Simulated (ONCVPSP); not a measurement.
# Before and after: ONCV potential for Cf

Cf, optimised norm-conserving Vanderbilt (ONCV), made with ONCVPSP 4.0.1 (PBEsol, scalar-relativistic). Core [Rn], reference 5f10 7s2. Waves: 7s: rc 3.55 bohr, ncon 3, nbas 7, qcut 1.4 1/bohr, 2 projectors, debl 2.1 Ha; p scattering state at 0.17 Ha: rc 3.70 bohr, ncon 3, nbas 6, qcut 2.4 1/bohr, 2 projectors, debl 0.7 Ha; d scattering state at 0.11 Ha: rc 3.80 bohr, ncon 3, nbas 7, qcut 2.4 1/bohr, 1 projector; 5f: rc 1.40 bohr, ncon 4, nbas 8, qcut 12.5 1/bohr, 2 projectors, debl 2.3 Ha. Local part: polynomial inside 1.00 bohr (lpopt 5, dvloc0 2 Ha). Core correction: Teter function, fcfact 2.75, rcfact 1.3.

In the p channel the program set the typed energies aside and used 0.050, 0.750 Ha. In the d channel the program set the typed energies aside and used -0.029 Ha.

Change: local potential polynomial inside 1.20 bohr (lpopt 5, dvloc0 3 Ha).

Cutoffs: the cutoffs (Ha) at which the residual kinetic energy of the hardest occupied pseudo-wave falls to 1 and 0.1 mHa per electron; they do not see the model core or the augmentation charge, which bear on the density cutoff. Errors are all-electron minus pseudo energies relative to the spin-unpolarised reference configuration.

Task: How do hardness, ghosts and transferability respond?

Result: The potential gets neither clearly harder nor softer (60 Ha and 67 Ha → 60 Ha and 67 Ha); the bound ghosts move from d, p, s to p, s; the lowest positive-energy flag moves from d at 215.9 eV to s at 27.8 eV; the number of tests with a reliable result goes from 4 to 3; the errors of the 3 common tests hardly move. In the separable form a ghost depends on how the local part lies against the semilocal potential of the channel, so the choice of the local part can create or remove one.

| quantity | base | changed |
| --- | --- | --- |
| cutoff, loose | 60 Ha | 60 Ha |
| cutoff, tight | 67 Ha | 67 Ha |
| bound ghosts | s, p, d | s, p |
| GHOST(+) flags under 300 eV | d at 215.9 eV | s at 27.8 eV, p at 28.0 eV |
| tests with a reliable result | 4 of 4 | 3 of 4 |
| error for 5f10 7s1, meV [ΔE 6.62 eV] | -20 | -17 |
| error for 5f10 7s0, meV [ΔE 18.86 eV] | -77 | -76 |
| error for 5f9 7s0, meV [ΔE 44.38 eV] | -1037 | -1037 |
| s: phases at 3.60 bohr within 0.05 rad from the reference energy up to (Ha; the scan ends near 5) | n/a | 0.6 |
| p: phases at 3.75 bohr within 0.05 rad from the reference energy up to (Ha; the scan ends near 5) | 1.4 | 1.0 |
| d: phases at 3.86 bohr within 0.05 rad from the reference energy up to (Ha; the scan ends near 5) | n/a | 0.3 |
| f: phases at 1.42 bohr within 0.05 rad from the reference energy up to (Ha; the scan ends near 5) | to the end of the scan | to the end of the scan |
| rms error of d²Exc/dni dnj with the model core, mHa | 9.20 | 9.20 |

 A true bound ghost makes a file unfit for plane-wave use even where its test errors are small: the radial tests pick states by their node count and pass the ghost by.

Of two timed runs behind this, the shorter needed 6.1 s of wall time and the longer 6.6 s, on one thread (processor not recorded).
